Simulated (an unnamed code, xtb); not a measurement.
**C2H2F4O: 4 structures ranked**

4 gas-phase structures of C2H2F4O, from a drawn sample of its isomers (lower ones may exist). Each was relaxed with GFN2-xTB; where two conformers were screened, the lower at r2SCAN-D4/def2-SVP is listed:

A. `O[C@H](F)C(F)(F)F`, a singlet
B. `OC(F)(F)C(F)F`, a singlet
C. `FCOC(F)(F)F`, a singlet
D. `FC(F)OC(F)F`, a singlet

Make a reasoned guess at their ranking by r2SCAN-D4/def2-SVP single-point energy.

Calculated order at r2SCAN-D4/def2-SVP: A (0.0), C (0.4), B (1.6), D (4.7) kcal/mol. Less than 1 kcal/mol parts A and C, so the order within that pair means little.

Energies above the lowest of each column, in kcal/mol; the last columns are at PBE0-D4/def2-SVP geometries:

```
structure  GFN2-xTB  HF/STO-3G  r2SCAN-D4/def2-SVP  PBE0-D4/def2-SVP  CCSD(T)/def2-SVP + ΔMP2/def2-TZVPP
        A      10.9       13.3                 0.0               0.0                                 0.0
        C       0.0        0.0                 0.4               0.1                                 2.1
        B       8.7       14.7                 1.6               1.6                                 1.2
        D       8.8        7.0                 4.7               4.4                                 4.5
```

CCSD(T)/def2-SVP + ΔMP2/def2-TZVPP puts A lowest; GFN2-xTB picks C, HF/STO-3G picks C. CCSD(T)/def2-SVP + ΔMP2/def2-TZVPP orders those it was run on as A (0.0), B (1.2), C (2.1), D (4.5) kcal/mol. Less than 1 kcal/mol parts B and C, so the order within that pair means little. Flexible structures stand in one conformer each, not always the lowest. ΔMP2 is the change of the MP2 energy from the smaller to the larger basis.

Over these structures GFN2-xTB departs from r2SCAN-D4/def2-SVP by 3.6 kcal/mol on average once a common shift is removed. The r2SCAN-D4/def2-SVP energy: about 3.6 s on a shared host (unnamed code).

Hardware used for the timed runs behind this: 2 threads of Arm Neoverse N1. The machines were shared, and the unnamed code was a development build.
